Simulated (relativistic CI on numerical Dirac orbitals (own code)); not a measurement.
# Hyperfine structure of Th⁸²⁺, mass number 229

Method of calculation: Dirac-Coulomb-Breit CI, orbitals from a KLI potential per configuration, model QED (radiative potential, 1s self-energy scaled to tabulated hydrogen-like ionisation energies), unscaled Slater integrals (own radial code, finite nucleus).

Configuration list (outside the closed core 1s2): 2s2.2p4, 2s.2p5, 2p6, 2s2.2p3.3s, 2s2.2p3.3p, 2p5.3s, 2s2.2p3.3d, 2p5.3p, 2p5.3d, 2s.2p4.3s, 2s.2p4.3p, 2s.2p4.3d, 2s2.2p3.4s, 2s2.2p3.4p, 2s2.2p3.4d, 2s2.2p3.4f. Levels of other configurations are missing.

Nuclear spin I = 5/2, μ = 0.46 μN, Q = 3.11 b (tables of Stone and Pyykkö). The electronic factors are computed for point nuclear moments, without core polarisation or the Bohr-Weisskopf and QED corrections.

```csv
Level,E (Ry),A (GHz),B (GHz)
2s2.2p4 3P_2,0.000,292.3,303
2s2.2p4 3P_1,260.428,-612.6,-5050
2s2.2p4 1D_2,261.719,1201,-10400
2s.2p5 3P°_2,301.798,3147,-10100
2s.2p5 1P°_1,310.154,-2563,-4580
2s.2p5 3P°_1,566.848,7819,-472
```

Levels with J = 0, under 50 % of one LS term, or S terms without an open s electron are left out. Small factors come from cancelling terms and can be off by tens of per cent or more.

At this charge energies of transitions that change n are usually good to better than 1 %, and those within a shell (Δn = 0) to a few per cent.

(1) Give the hyperfine levels of 2s2.2p4 3P_1 relative to its centre of gravity.

Results:

(1) With K = F(F + 1) − I(I + 1) − J(J + 1), E = AK/2 + B[¾K(K + 1) − I(I + 1)J(J + 1)]/[2I(2I − 1)J(2J − 1)]: F = 3/2: -1391, F = 5/2: 4652, F = 7/2: -2794 GHz.

LS names give the leading component of a level, which can be under half, so a name can repeat, a term be missing and a line seem to break the LS rules.

Run time: the run behind this needed 1 s (wall time) on one thread (processor not recorded).
